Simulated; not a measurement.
Values are calculated unless marked as measured or tabulated.
Ionisation ladder of californium, from Cf XXIII to Cf XLIV. Each ion is in the ground configuration listed by NIST, and IE = E(next ion) - E(this ion). Code: a radial shooting solver on a logarithmic mesh with Libxc functionals. Model: scalar-relativistic Kohn-Sham, PBE, spin-unpolarised, spherical densities, point nucleus.

species	configuration	E (hartree)	IE, Delta-SCF (eV)	-e(HOMO) (eV)	HOMO	<r> HOMO (bohr)	IE, NIST (eV)	kind	error (eV)
Cf XXIII	[Xe] 4f14 5d8	-32779.2866	606.35	590.84	5d	0.703	597	theory	+9.4
Cf XXIV	[Xe] 4f14 5d7	-32757.0035	638.51	622.82	5d	0.697	630	theory	+8.5
Cf XXV	[Xe] 4f14 5d6	-32733.5387	671.05	655.19	5d	0.691	662	theory	+9.1
Cf XXVI	[Xe] 4f14 5d5	-32708.8780	703.96	687.93	5d	0.685	695	theory	+9.0
Cf XXVII	[Xe] 4f14 5d4	-32683.0078	737.24	721.05	5d	0.679	744	theory	-6.8
Cf XXVIII	[Xe] 4f14 5d3	-32655.9147	770.87	754.52	5d	0.674	778	theory	-7.1
Cf XXIX	[Xe] 4f14 5d2	-32627.5858	804.84	788.34	5d	0.668	814	theory	-9.2
Cf XXX	[Xe] 4f14 5d1	-32598.0085	839.13	822.49	5d	0.663	847	theory	-7.9
Cf XXXI	[Xe] 4f14	-32567.1710	1032.1	1014.3	5p	0.610	1010	theory	+22.1
Cf XXXII	[Kr] 4d10 4f14 5s2 5p5	-32529.2415	1069.6	1051.7	5p	0.606	1050	theory	+19.6
Cf XXXIII	[Kr] 4d10 4f14 5s2 5p4	-32489.9335	1107.4	1089.4	5p	0.602	1090	theory	+17.4
Cf XXXIV	[Kr] 4d10 4f14 5s2 5p3	-32449.2383	1145.3	1127.3	5p	0.598	1120	theory	+25.3
Cf XXXV	[Kr] 4d10 4f14 5s2 5p2	-32407.1476	1183.5	1165.4	5p	0.595	1250	theory	-66.5
Cf XXXVI	[Kr] 4d10 4f14 5s2 5p1	-32363.6532	1222.0	1203.7	5p	0.591	1300	theory	-78.0
Cf XXXVII	[Kr] 4d10 4f14 5s2	-32318.7455	1431.1	1411.0	5s	0.541	1420	theory	+11.1
Cf XXXVIII	[Kr] 4d10 4f14 5s1	-32266.1542	1473.5	1453.3	5s	0.538	1470	theory	+3.5
Cf XXXIX	[Kr] 4d10 4f14	-32212.0032	1752.2	1716.9	4f	0.301	1620	theory	+132.2
Cf XL	[Kr] 4d10 4f13	-32147.6116	1824.8	1789.0	4f	0.298	1700	theory	+124.8
Cf XLI	[Kr] 4d10 4f12	-32080.5523	1898.4	1862.2	4f	0.296	1790	theory	+108.4
Cf XLII	[Kr] 4d10 4f11	-32010.7859	1973.2	1936.4	4f	0.293	1880	theory	+93.2
Cf XLIII	[Kr] 4d10 4f10	-31938.2734	2048.9	2011.7	4f	0.290	1960	theory	+88.9
Cf XLIV	[Kr] 4d10 4f9	-31862.9762	2125.8	2088.0	4f	0.288	2050	theory	+75.8

Reference values: NIST Atomic Spectra Database (exp. = measured, semi-emp. = semi-empirical, theory = theoretical value adopted there). The ionisation energy per charge of the ion left behind rises most, in proportion, at Cf XXXI ([Xe] 4f14), from 27.971 to 33.294 eV. Spin polarisation and multiplet splitting are left out, so open shells lie too high by an amount that depends on their filling. Spin-orbit splitting is averaged out at the scalar-relativistic level.

Beside tabulated values, note that spin-unpolarised runs miss the spin-polarisation part of the exchange energy of open shells, and scalar-relativistic runs lack spin-orbit coupling.

Time and hardware: 23 timed runs behind this took 0.12 to 0.17 s of wall time each (median 0.14 s), on one thread (processor not recorded).
